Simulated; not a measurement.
Gas-phase electronic energies from the program, PBE0-D4/def2-TZVP geometries. CBS: MP2 limit from def2 TZ/QZ plus the TZ coupled-cluster correction, frozen cores. This one scheme is used for every species. Functionals use def2-TZVPP. Each species was taken in one conformer, which may not be the lowest.

Reaction (ligand exchange at the Al–Cl bond): `C=[CH][AlH][Cl]` + H–F → `C=[CH][AlH][F]` + HCl

`C=[CH][AlH][Cl]`:

Cartesian coordinates in Å:
```
C -1.103 0.574 0.635
C -0.410 0.390 -0.491
Al 1.203 -0.668 -0.521
Cl 1.815 -1.507 1.309
H -0.787 0.137 1.580
H -2.015 1.166 0.672
H -0.796 0.863 -1.394
H 2.093 -0.954 -1.790
```

H–F:

```xyz
2

F     0.195   -0.384   -0.160
H    -0.195    0.384    0.160
```

`C=[CH][AlH][F]`:

Z-matrix (Å, degrees):
```
C
C 1 1.336
H 1 1.089 2 121.9
H 1 1.089 2 123.0 3 -180.0
Al 2 1.926 1 117.9 3 0.0
H 2 1.089 1 117.5 3 -180.0
F 5 1.652 2 120.4 1 179.9
H 5 1.578 2 121.7 1 -0.1
```

HCl:

Z-matrix (Å, degrees):
```
Cl
H 1 1.279
```

```json
{"species": "`C=[CH][AlH][Cl]`", "r2SCANh-D4 energy (Eh)": "-781.22768"}
{"species": "H–F", "r2SCANh-D4 energy (Eh)": "-100.44149"}
{"species": "`C=[CH][AlH][F]`", "r2SCANh-D4 energy (Eh)": "-420.89215"}
{"species": "HCl", "r2SCANh-D4 energy (Eh)": "-460.78460"}
```

Task: Work out ΔE.

Result: ΔE = (-420.89215) + (-460.78460) − (-781.22768) − (-100.44149) = -0.00758 Eh = -0.21 eV. CCSD(T)/CBS gives -0.20 eV.

Largest T1 diagnostic among the species: 0.012.

At CCSD(T), def2-SVP lies −0.07 eV from the extrapolated value and def2-TZVPP −0.03 eV. From PBE to PBE0 (25 % exact exchange), in def2-TZVPP and without D4, ΔE moves by +0.04 eV. Leaving LDA and LC-ωPBE aside and taking each functional with its dispersion term where it has one, the values, not all of them listed here, spread over 0.15 eV, from CAM-B3LYP-D4 to HSE06-D4.

Wall times of runs on species here (2 to 8 atoms): PBE0-D4/def2-TZVPP single point (4 runs), 0.15 to 3.5 s each; B3LYP-D4/def2-TZVPP single point (4 runs), 0.25 to 5.5 s each; CAM-B3LYP-D4/def2-TZVPP single point (4 runs), 0.2 to 4 s each; HSE06-D4/def2-TZVPP single point (2 runs), 1.7 to 3.8 s each; PBE0-D4/def2-TZVP relaxation (4 runs), 0.65 to 25 s each; PBE0-D4/def2-TZVP vibrational analysis (4 runs), 1.2 s to 2.1 min each. They ran on 2 threads (processor not recorded). The program was a development build.
